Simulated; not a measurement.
Zr2+, 38 electrons, occupied as [Ar] 3d10 4s2 4p5 4d2 5s1 (not the ground configuration).

All-electron calculation, scalar-relativistic Kohn-Sham, SCAN, spin-polarised, spherical densities, finite nucleus; open shells are filled with parallel spins first (spin-orbit coupling, left out, can overturn this in heavy ions); meta-GGA in the generalised Kohn-Sham scheme; Fermi nuclear charge, rms radius 4.2694 fm. Program: a radial shooting solver on a logarithmic mesh with Libxc functionals.

Energy parts (eV):
| part | energy |
|---|---|
| total | -97892.498 |
| kinetic | 100659.025 |
| electron-nucleus | -234911.160 |
| Hartree | 39463.151 |
| exchange-correlation | -3103.515 |

Orbitals (lengths in bohr, moments of r in powers of bohr; <r^-3> diverges for s and p1/2):
orbital  occ.  eigenvalue (eV)  <r^-3>
1s up       1        -17888.57       -
1s down     1        -17888.36       -
2s up       1        -2510.226       -
2s down     1        -2509.873       -
2p up       3        -2238.004    2154
2p down     3        -2237.620    2154
3s up       1        -434.9021       -
3s down     1        -434.5941       -
3p up       3        -345.2541   347.6
3p down     3        -344.8654   347.2
3d up       5        -198.9613   45.03
3d down     5        -198.4019   45.05
4s up       1         -77.5822       -
4s down     1         -74.3623       -
4p up       3         -54.3622   46.62
4p down     2         -50.9530   47.59
4d up       2         -22.1849   3.439
5s up       1         -18.8522       -

The highest occupied level is 5s up at -18.852 eV. The density falls to 0.001 e/bohr^3 at r = 4.13 bohr. Spin moment in Bohr magnetons: 4.

Empty levels of this run are not shown, since the potential may be unsettled where no density lies.

Timing: the run behind this needed 0.36 s of wall time on one thread (processor not recorded).
